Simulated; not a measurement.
Gas-phase electronic energies from the program, PBE0-D4/def2-TZVP geometries. CBS: MP2 limit from def2 TZ/QZ plus the TZ coupled-cluster correction, frozen cores. Functionals use def2-TZVPP. B3LYP here is the variant with VWN-RPA as its local correlation; programs differ in this. Each species was taken in one conformer, which may not be the lowest.

Consider the isomerisation: `CBCC(O)=S` → `C=COB(C)S`.

CCSD(T)/CBS gives -2.00 eV.

Q: Another level gave -2.00 eV. Which?
A. B3LYP-D4/def2-TZVPP
B. PBE0/def2-TZVPP
C. PBE-D4/def2-TZVPP
D. HF/def2-TZVPP

A: A. B3LYP-D4 -2.00, PBE0 -1.90, HF/def2-TZVPP -2.16, PBE-D4 -1.84 eV.

Largest T1 diagnostic among the species: 0.015.

In def2-TZVPP, CCSD(T) changes the Hartree–Fock value by +0.14 eV (the triples alone add +0.04 eV) and MP2 changes it by +0.19 eV. From PBE to PBE0 (25 % exact exchange), in def2-TZVPP and without D4, ΔE moves by −0.07 eV.

CCSD(T)/CBS has its own doubt, a few kJ/mol and more with outer-core shells, so smaller differences from it don't rank the levels.

Wall-clock times of runs on species here (13 atoms): PBE-D4/def2-TZVPP single point (2 runs), 2.6 to 3.8 s each; CCSD(T)/def2-TZVPP single point (2 runs), 6.3 to 16 min each. They ran on 4 threads of Arm Neoverse V1 or Intel Xeon Platinum 8375C. The hosts were shared with other jobs. The program was a development build.
